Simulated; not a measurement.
Values are calculated unless marked as measured or tabulated.
All-electron atom: Mo I in [Kr] 4d5 5s1 (the NIST ground configuration).

Level of theory: scalar-relativistic Kohn-Sham, BLYP, spin-polarised, spherical densities, finite nucleus; open shells are filled with parallel spins first (spin-orbit coupling, left out, can overturn this in heavy ions); Fermi nuclear charge, rms radius 4.4091 fm (a radial shooting solver on a logarithmic mesh with Libxc functionals).

Energy parts (eV):
| part | energy |
|---|---|
| total | -110185.286 |
| kinetic | 113612.920 |
| electron-nucleus | -265554.739 |
| Hartree | 45135.174 |
| exchange-correlation | -3378.641 |

Orbitals (lengths in bohr, moments of r in powers of bohr):
orbital  occ.  eigenvalue (eV)      <r^4>
1s up       1        -19824.92  7.207e-06
1s down     1        -19824.91  7.207e-06
2s up       1        -2799.406   0.001335
2s down     1        -2798.926   0.001335
2p up       3        -2502.849  0.0009568
2p down     3        -2502.486  0.0009565
3s up       1        -475.5212    0.06895
3s down     1        -475.2462    0.06887
3p up       3        -378.3936    0.07621
3p down     3        -378.0874    0.07603
3d up       5        -220.3080    0.08383
3d down     5        -219.8491    0.08335
4s up       1         -64.6340      2.972
4s down     1         -62.1151      2.919
4p up       3         -38.8560      5.043
4p down     3         -36.1229      4.997
5s up       1          -4.3971      326.5
4d up       5          -4.2565      55.88

The highest occupied level is 4d up at -4.257 eV. The density falls to 0.001 e/bohr^3 at r = 4.65 bohr. Summed over all electrons, <r^2> = 55.80 bohr^2, which gives a Langevin (diamagnetic) susceptibility term of -44.2 x 10^-6 cm^3/mol.

Cost: the run behind this needed 0.31 s of wall time on one thread (processor not recorded).
